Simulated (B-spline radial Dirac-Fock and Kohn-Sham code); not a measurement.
**The free darmstadtium atom: differential elastic cross section for electrons at 562 eV**

Model: relativistic (Dirac) partial waves in the static field of the Dirac-Fock atom with Furness-McCarthy exchange, without polarisation or absorption potentials. Program: a radial atomic solver.

| θ (°) | dσ/dΩ (a₀²/sr) | Sherman function |
| --- | --- | --- |
| 5 | 71.7 | -0.003 |
| 10 | 24.9 | -0.011 |
| 15 | 6.17 | -0.023 |
| 20 | 2.52 | 0.014 |
| 25 | 2.44 | 0.071 |
| 30 | 2.27 | 0.097 |
| 35 | 1.54 | 0.119 |
| 40 | 0.663 | 0.145 |
| 45 | 0.121 | 0.047 |
| 50 | 0.0872 | -0.590 |
| 55 | 0.412 | -0.148 |
| 60 | 0.781 | -0.041 |
| 65 | 0.931 | 0.014 |
| 70 | 0.786 | 0.062 |
| 75 | 0.460 | 0.125 |
| 80 | 0.154 | 0.235 |
| 85 | 0.0211 | -0.341 |
| 90 | 0.0894 | -0.632 |
| 95 | 0.264 | -0.364 |
| 100 | 0.404 | -0.285 |
| 105 | 0.414 | -0.267 |
| 110 | 0.296 | -0.294 |
| 115 | 0.132 | -0.395 |
| 120 | 0.0263 | -0.582 |
| 125 | 0.0328 | 0.484 |
| 130 | 0.125 | 0.294 |
| 135 | 0.218 | 0.207 |
| 140 | 0.233 | 0.181 |
| 145 | 0.153 | 0.198 |
| 150 | 0.0412 | 0.318 |
| 155 | 0.0113 | -0.401 |
| 160 | 0.154 | -0.119 |
| 165 | 0.478 | -0.053 |
| 170 | 0.891 | -0.026 |
| 175 | 1.24 | -0.011 |

The total elastic cross section is 12.7 a₀², the first transport cross section 3.52 a₀² and the second, weighted with (3/2) sin²θ, 4.77 a₀². The mean deflection is ⟨1 − cos θ⟩ = 0.276, and 11 % of the collisions scatter beyond 90°.

On this grid of angles the cross section has minima near 50°, 85°, 120°, 155°, from interference among the few low partial waves with large phase shifts.

Values without a named source are computed, but for edge energies of neutral atoms, which are taken from tables.
